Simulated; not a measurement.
All-electron atom: Am+ in [Rn] 5f6 7s2 (not the ground configuration). All-electron calculation, Dirac Kohn-Sham, PBE, spin-unpolarised, spherical densities, finite nucleus; open shells fill j = l - 1/2 first; Fermi nuclear charge, rms radius 5.9048 fm. Program: a radial shooting solver on a logarithmic mesh with Libxc functionals.

X-ray form factor f0, the Fourier transform of the density (f0(0) = 94):

sin(theta)/lambda (1/angstrom),f0 (electrons)
0.05,92.600
0.1,89.086
0.15,84.668
0.2,80.068
0.25,75.548
0.3,71.234
0.4,63.543
0.5,57.180
0.6,51.874
0.8,43.403
1,36.943
1.25,30.703
1.5,25.722
2,18.663

The run behind this took 0.27 s on one thread (processor not recorded).
